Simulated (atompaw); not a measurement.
## At PAW (atompaw): all-electron and pseudo phase curves

| Property | Result |
| --- | --- |
| Element | astatine |
| Generator | atompaw 4.2.0.5 |
| Type | PAW |
| Functional | PBE |
| Relativity | non-relativistic |
| Frozen core | [Xe] 4f14 |
| Valence charge | 17 |
| Reference configuration | 5d10 6s2 6p5 |
| Partial waves | 6s (bound): rc 2.15 bohr; 6s channel at 3.5 Ry: rc 2.15 bohr; 6p (bound): rc 2.15 bohr; 6p channel at 4.65 Ry: rc 2.15 bohr; 5d (bound): rc 1.15 bohr; 5d channel at -1.45 Ry: rc 1.15 bohr |
| Local potential | bessel scheme, radius 1.75 bohr |
| Core correction | smooth core density matched at 2.00 bohr |
| Augmentation charge | besselshape compensation charge, radius 1.70 bohr; PAW radius 2.15 bohr; waves and projectors: custom polynom gramschmidtortho |

The phase is arctan(r·u′/u) with u = r·R(r), unwrapped; energies in Ry, scanned from -5 to 5 Ry. A pole is an energy at which the radial function vanishes at the test radius. The pseudo phase is shifted by a multiple of π to meet the all-electron one at the reference energy, and phase errors are pseudo minus all-electron; the curves can meet again beyond the range given. Levels narrower than the energy grid can be missing from the lists of poles.

| channel | radius (bohr) | reference energy (Ry) | poles, all-electron | poles, pseudo | unbroken range about the reference energy with phases within 0.05 rad | phase error 1 Ry above the reference energy (rad) |
| --- | --- | --- | --- | --- | --- | --- |
| s | 2.15 | -1.10 | 2.20 | -2.82, 2.20 | above -2.7 | +0.000 |
| p | 2.15 | -0.50 | 3.83 | 3.81 | the whole range | -0.003 |
| d | 2.15 | -3.28 | -3.06 | -3.06 | the whole range | +0.000 |

Note: ghost state, extra bound levels that the all-electron valence spectrum of the same l lacks: s at -38.5 eV. A true bound ghost makes a file unfit for plane-wave use.

Phases in the d channel:

```
E (Ry)  all-electron  pseudo
 -5.00         1.318   1.318
 -4.52         1.282   1.282
 -4.04         1.200   1.200
 -3.56         0.620   0.620
 -3.08        -1.558  -1.558
 -2.60        -1.711  -1.711
 -2.12        -1.769  -1.769
 -1.64        -1.811  -1.811
 -1.16        -1.852  -1.852
 -0.68        -1.897  -1.897
 -0.20        -1.956  -1.956
  0.28        -2.037  -2.037
  0.76        -2.163  -2.162
  1.24        -2.378  -2.377
  1.72        -2.781  -2.778
  2.20        -3.405  -3.400
  2.68        -3.931  -3.927
  3.16        -4.223  -4.220
  3.64        -4.383  -4.381
  4.12        -4.481  -4.479
  4.60        -4.547  -4.545
```

The atompaw run behind this needed 0.7 s of wall time on one thread (processor not recorded).
